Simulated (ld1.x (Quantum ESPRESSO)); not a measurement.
## terbium: PAW pseudisation with PBEsol, scalar-relativistic reference atom.

- Element: Tb
- Generator: ld1.x (Quantum ESPRESSO) 7.5
- Type: PAW
- Functional: PBEsol
- Relativity: scalar-relativistic
- Frozen core: [Xe]
- Valence charge: 11
- Reference configuration: 4f9 5d0 6s2 6p0
- Partial waves: 6s (bound): rcut 3.00, rcutus 3.40 bohr; 6s channel at 4.95 Ry: rcut 3.00, rcutus 3.40 bohr; 6p (bound, empty): rcut 2.85, rcutus 3.55 bohr; 6p channel at 3.4 Ry: rcut 2.85, rcutus 3.55 bohr; 5d (bound, empty): rcut 2.30, rcutus 3.10 bohr; 5d channel at 2.35 Ry: rcut 2.30, rcutus 3.10 bohr; 4f (bound): rcut 0.70, rcutus 0.85 bohr; 4f channel at 3.8 Ry: rcut 0.70, rcutus 0.85 bohr
- Local potential: all-electron potential smoothed inside 0.80 bohr (lloc = -1)
- Core correction: Bessel-smoothed model core inside 0.45 bohr
- Augmentation charge: BESSEL, radius 0.75 bohr

All-electron outer shells of the reference configuration (PBEsol, scalar-relativistic, ld1.x):

```
shell  level (eV)  outermost node (bohr)  outermost maximum (bohr)
   5s      -47.52                   0.64                      1.18
   5p      -24.85                   0.69                      1.35
   6s       -3.72                   1.60                      3.49
   4f       -3.07                      –                      0.56
   5d       -1.32                   0.78                      2.12
   6p       -1.15                   1.96                      4.83
```

Q: Does this generation succeed?

A: No. ld1.x (Quantum ESPRESSO) 7.5 stopped with "run_pseudo: Errors in PS-KS equation": the pseudo-atom solver did not find the valence states with the expected number of nodes, which is the usual sign of a ghost state. Before that it printed "Warning: n=1, l=0 expected 0 nodes, found 1".

Time and hardware: the run behind this lasted 0.94 s of wall time on one thread (processor not recorded).
